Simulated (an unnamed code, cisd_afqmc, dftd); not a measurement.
System: CH2ClF, charge 0, singlet. CH2ClF (chloro(fluoro)methane, SMILES FCCl).
B3LYP-D3(BJ)/def2-TZVP minimum from the unnamed code:
```xyz
5

F     -1.3558     0.7711    -0.0633
C     -0.6911    -0.4140     0.0650
Cl     1.0724    -0.1496    -0.0054
H     -0.9215    -0.8485     1.0343
H     -0.9607    -1.0650    -0.7626
```
Charge 0, spin multiplicity 1.

Wanted: enthalpy of formation at 298 K (by atomisation, with harmonic B3LYP-D3(BJ) thermal terms and the atoms' measured values of the G2/97 table; no spin-orbit terms), in kJ/mol. UHF or UKS for unpaired electrons; spin-orbit terms are left out. Cores are frozen in correlated methods. Rows without X2C or -DK are non-relativistic. AFQMC is phaseless with a CISD trial state; ± is one standard error, without the phaseless bias. Outlying blocks are dropped, and bars are widened where a walk drifts. Over all cases where full CI ran beside it in this data, AFQMC minus full CI had a median of +0.1 mEh and passed +0.4 mEh in a tenth of the cases. CBS(X,Y): correlation extrapolated as X^-3, Hartree-Fock from the larger set (Q,5: extrapolated as (X+1)exp(-9√X)). A bracket is a step between two methods taken in the basis named. The functionals are non-relativistic, so their misses hold any scalar relativity. '+ core + X2C': CCSD(T) terms for core correlation (cc-pwCVTZ, 1s frozen past Ne) and scalar relativity (cc-pVTZ-DK). Where a partner has so few electrons that a lower coupled-cluster level is exact, that level stands in.

Measured: -63.0 kcal/mol, -263.7 kJ/mol (Active Thermochemical Tables 1.112 (ions: stationary electron), as tabulated in the package chemicals); atomic spin-orbit terms, which the calculations lack, would raise the computed values.

```tsv
level	program	enthalpy of formation at 298 K (kJ/mol)	error against that value
HF/cc-pV(5+d)Z	unnamed code	225.3	489.0
PBE-D3(BJ)/def2-TZVPD	unnamed code + dftd3	-325.2	-61.5
CCSD/cc-pV(D+d)Z	unnamed code	-97.5	166.2
CCSD/cc-pV(T+d)Z	unnamed code	-186.7	77.0
CCSD/CBS(cc-pV(Q+d)Z,cc-pV(5+d)Z)	unnamed code	-232.7	31.0
CCSD(T)/cc-pV(D+d)Z	unnamed code	-117.7	146.0
CCSD(T)/CBS(cc-pV(T+d)Z,cc-pV(Q+d)Z)	unnamed code	-267.8	-4.1
CCSDT(Q)/cc-pV(D+d)Z	unnamed code	-119.5	144.2
AFQMC/CISD/cc-pV(D+d)Z	cisd_afqmc	-118.5 ± 1.1	145.2
AFQMC/CISD/cc-pV(T+d)Z	cisd_afqmc	-221.0 ± 1.1	42.7
CCSD(T)/CBS(cc-pV(Q+d)Z,cc-pV(5+d)Z) + [AFQMC/CISD - CCSD(T)]/cc-pV(T+d)Z + core + X2C	unnamed code + cisd_afqmc	-274.5 ± 1.1	-10.8
CCSD(T)/CBS(cc-pV(Q+d)Z,cc-pV(5+d)Z) + [CCSDT(Q) - CCSD(T)]/cc-pV(D+d)Z + core + X2C	unnamed code	-273.0	-9.3
```
